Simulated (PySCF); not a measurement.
H8LiO4, charge +1, quintet, at a GFN2-xTB geometry of the parent state (such geometries of metal compounds can be far from the true shape); M062X/3-21G (PySCF).

Here is a job for PySCF.
```python
from pyscf import gto, scf, dft

mol = gto.M(
    atom='''
Li   -0.000000   -0.000000    0.000000
O     1.564741   -0.337639   -0.978859
H     1.817439    0.064813   -1.812666
H     2.295876   -0.912095   -0.741082
O     0.452575    0.320102    1.792566
H     1.152566    0.882117    2.132048
H     0.050019   -0.081047    2.565925
O    -0.874468    1.501844   -0.707354
H    -1.377065    1.561049   -1.522822
H    -0.943360    2.368963   -0.301872
O    -1.142848   -1.484307   -0.106352
H    -2.071378   -1.531070    0.131856
H    -0.924098   -2.352729   -0.451387
''',
    basis='3-21g',
    charge=1,
    spin=4,
    verbose=3,
)

mf = dft.UKS(mol)
mf.xc = 'm062x'
mf.kernel()
mf.analyze()
```

Predict the main parts of the log of this PySCF run.


```
SCF not converged.
SCF energy = -310.605861397737 after 50 cycles  <S^2> = 6.0193509  2S+1 = 5.0077344
**** MO energy ****
                             alpha | beta                alpha | beta
MO #1   energy= -19.8955132866734  | -19.8824281128047  occ= 1 | 1
MO #2   energy= -19.8923940125929  | -19.8792547755461  occ= 1 | 1
MO #3   energy= -19.8892026321679  | -19.8765792154489  occ= 1 | 1
MO #4   energy= -19.8870331367303  | -19.8742328848745  occ= 1 | 1
MO #5   energy= -2.2504192020515   | -2.24956609433453  occ= 1 | 1
MO #6   energy= -1.47173360002048  | -1.42134084634947  occ= 1 | 1
MO #7   energy= -1.46854679480334  | -1.41799878898056  occ= 1 | 1
MO #8   energy= -1.46539820962915  | -1.41684334800573  occ= 1 | 1
MO #9   energy= -1.4633561527472   | -1.41432899403223  occ= 1 | 1
MO #10  energy= -0.909700350566939 | -0.890864105720576 occ= 1 | 1
MO #11  energy= -0.906478703779557 | -0.888027245467555 occ= 1 | 1
MO #12  energy= -0.90428448956548  | -0.886548072259126 occ= 1 | 1
MO #13  energy= -0.90229691209486  | -0.884868578430692 occ= 1 | 1
MO #14  energy= -0.806907524857279 | -0.78351673666369  occ= 1 | 1
MO #15  energy= -0.791301572127352 | -0.766114782982361 occ= 1 | 1
MO #16  energy= -0.789368997403768 | -0.764017283237552 occ= 1 | 1
MO #17  energy= -0.78568550978377  | -0.761849404952668 occ= 1 | 1
MO #18  energy= -0.744039520645292 | -0.577117087419555 occ= 1 | 1
MO #19  energy= -0.738676301593808 | -0.569051576112591 occ= 1 | 1
MO #20  energy= -0.734212884676959 | -0.475471820319699 occ= 1 | 0
MO #21  energy= -0.732639407727427 | -0.471609917080865 occ= 1 | 0
MO #22  energy= -0.280330590717898 | -0.246533504136204 occ= 1 | 0
MO #23  energy= -0.237541604916291 | -0.212051156631094 occ= 1 | 0
MO #24  energy= -0.16421761990816  | -0.211432709308198 occ= 0 | 0
MO #25  energy= -0.163968321210301 | -0.188287351877537 occ= 0 | 0
MO #26  energy= -0.0332759895671704 | -0.0526820285671169 occ= 0 | 0
MO #27  energy= -0.0321886045363956 | -0.0512501172976457 occ= 0 | 0
MO #28  energy= -0.0285705902819218 | -0.0451992674371886 occ= 0 | 0
MO #29  energy= 0.00275270584087828 | -0.0152837427553267 occ= 0 | 0
MO #30  energy= 0.0324491149650035 | 0.00780178706448845 occ= 0 | 0
MO #31  energy= 0.0332121042738854 | 0.0104997019095543 occ= 0 | 0

To work with the spin densities directly, `use mulliken_meta_spin()` only printing them here.

 ** Mulliken spin pop alpha/beta on meta-lowdin orthogonal AOs **
 ** Mulliken Spin Density (per atom)  **
spin density of  0 Li =      0.99320
spin density of  1 O =      0.60320
spin density of  2 H =      0.04635
spin density of  3 H =      0.06771
spin density of  4 O =      0.61225
spin density of  5 H =      0.07582
spin density of  6 H =      0.05096
spin density of  7 O =      0.63842
spin density of  8 H =      0.02635
spin density of  9 H =      0.10443
spin density of  10 O =      0.64053
spin density of  11 H =      0.03246
spin density of  12 H =      0.10831
 ** Mulliken pop alpha/beta on meta-lowdin orthogonal AOs **
 ** Mulliken atomic charges   ( Nelec_alpha | Nelec_beta ) **
charge of  0Li =     -0.33255  (     2.16287      1.16968 )
charge of  1O =     -0.31083  (     4.45701      3.85381 )
charge of  2H =      0.33318  (     0.35659      0.31023 )
charge of  3H =      0.31567  (     0.37602      0.30831 )
charge of  4O =     -0.31153  (     4.46189      3.84964 )
charge of  5H =      0.30810  (     0.38386      0.30804 )
charge of  6H =      0.32894  (     0.36101      0.31005 )
charge of  7O =     -0.29545  (     4.46694      3.82852 )
charge of  8H =      0.35085  (     0.33775      0.31140 )
charge of  9H =      0.28604  (     0.40920      0.30476 )
charge of  10O =     -0.29936  (     4.46995      3.82941 )
charge of  11H =      0.34489  (     0.34379      0.31132 )
charge of  12H =      0.28205  (     0.41313      0.30482 )

WARN: System has nonzero charge 1; the dipole moment is origin-dependent.
Location of origin: [0. 0. 0.]

Dipole moment(X, Y, Z, Debye):  0.22979,  0.09004, -0.08985
```

Convergence was not reached.
